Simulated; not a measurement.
Reactions of C2H5FGeO (`C[CH]1[O][GeH]1[F]`).

Calculated with an electronic-structure code (gas phase, PBE0-D4/def2-TZVP geometries, no zero-point term in ΔE). CCSD(T)/CBS adds triple-zeta CCSD(T) − MP2 to the extrapolated MP2 energy (def2 sets, frozen cores). This one scheme is used for every species, atoms too. Functionals use def2-TZVPP. Open shells (•) are unrestricted, without spin–orbit coupling. Spin–orbit coupling would lower the free atoms: a little for C, F, O; clearly for Ge. For Ge outer-core shells are correlated without core-valence functions, so the limit isn't a true one: a few kJ/mol of doubt a bond, and 10 to 20 or more in all where bonds break to atoms. Scalar relativity is left out up to krypton. Each species was taken in one conformer, which may not be the lowest.

```csv
reaction,CCSD(T)/CBS(def2) (kJ/mol)
`C[C@H]1[O][Ge@@H]1[F]` → `[F][GeH]1[CH2][O]1` + `[CH2]` (triplet),455
`C[C@H]1[O][Ge@@H]1[F]` + H₂O → `C[C@@H]1[O][Ge@@H]1[OH]` + H–F,21
`C[C@H]1[O][Ge@@H]1[F]` + `C[Si](O)([SiH3])S` → `C[C@@H]1[O][Ge@@H]1[OH]` + `C[Si](F)([SiH3])S`,-19
`C[C@H]1[O][Ge@@H]1[F]` → `C[C](=O)[GeH2][F]`,?
`C[C@H]1[O][Ge@@H]1[F]` → 2 C• + F• + Ge• + 5 H• + O•,3699
```

Fill in the missing values. (Best estimate.)

The program gave: `C[C@H]1[O][Ge@@H]1[F]` → `C[C](=O)[GeH2][F]`: -49.6 kJ/mol.

Largest T1 diagnostic: 0.014, for `[F][GeH]1[CH2][O]1`.

Wall-clock times of runs on species here (2 to 13 atoms): PBE0-D4/def2-TZVP vibrational analysis (5 runs), 0.8 s to 2.6 min each; CCSD(T)/def2-TZVPP single point (9 runs), 0.25 s to 4.6 min each. They ran on 2 to 4 threads of various AMD EPYC and Arm Neoverse processors (where recorded). Some hosts were shared, so the times are rough. The program was a development build.
